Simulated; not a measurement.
`BB(C)F` + HCl → `BB(C)Cl` + H–F  (ligand exchange at a B–F bond)

Calculated with an electronic-structure code (gas phase, PBE0-D4/def2-TZVP geometries, no zero-point term in ΔE). CCSD(T)/CBS adds triple-zeta CCSD(T) − MP2 to the extrapolated MP2 energy (def2 sets, frozen cores). This one scheme is used for every species. DFT in def2-TZVPP. HSE06 is defined as in plane-wave codes.

```
          level  ΔE (kJ/mol)  difference from CCSD(T)/CBS
         B97M-V         40.8                          8.5
     r2SCANh-D4         35.7                          3.4
           BLYP         46.6                         14.3
        r2SCAN0         36.4                          4.1
          HSE06         34.3                          2.0
        LC-ωPBE         42.4                         10.1
  HF/def2-TZVPP         54.4                         22.1
CCSD/def2-TZVPP         40.9                          8.6
  HF/def2-QZVPP         54.8                         22.5
   HF/CBS(def2)         54.9                         22.6
    CCSD(T)/CBS         32.3                            0
```

Largest T1 diagnostic among the species: 0.012.

At CCSD(T), def2-SVP lies +17.5 kJ/mol from the extrapolated value and def2-TZVPP +5.2 kJ/mol. Leaving LDA and LC-ωPBE aside and taking each functional with its dispersion term where it has one, the values, not all of them listed here, spread over 19.9 kJ/mol, from revPBE-D4 to CAM-B3LYP-D4. The D4 term adds −6.0 kJ/mol with B3LYP and −3.2 kJ/mol with PBE0; it sums over pairs of atoms, weighted by their polarisabilities, and B3LYP, whose exchange is more repulsive, gets the larger term.

B3LYP here is the variant with VWN-RPA as its local correlation; programs differ in this.

CCSD(T)/CBS has its own doubt, a few kJ/mol and more with outer-core shells, so smaller differences from it don't rank the levels.

Wall times of runs on species here (2 to 9 atoms): CCSD(T)/def2-QZVPP single point (2 runs), 0.75 to 0.95 s each; PBE0-D4/def2-TZVPP single point (4 runs), 0.15 to 3.3 s each; CAM-B3LYP-D4/def2-TZVPP single point (4 runs), 0.2 to 3.7 s each; LC-wPBE/def2-TZVPP single point (2 runs), 1.9 to 3 s each; PBE0-D4/def2-TZVP relaxation (4 runs), 0.65 to 60 s each; PBE0-D4/def2-TZVP vibrational analysis (4 runs), 1.2 s to 2.2 min each. They ran on 2 threads of AMD EPYC 7B13 or Arm Neoverse V1 (where recorded). Some hosts were shared with other jobs. The program was a development build.
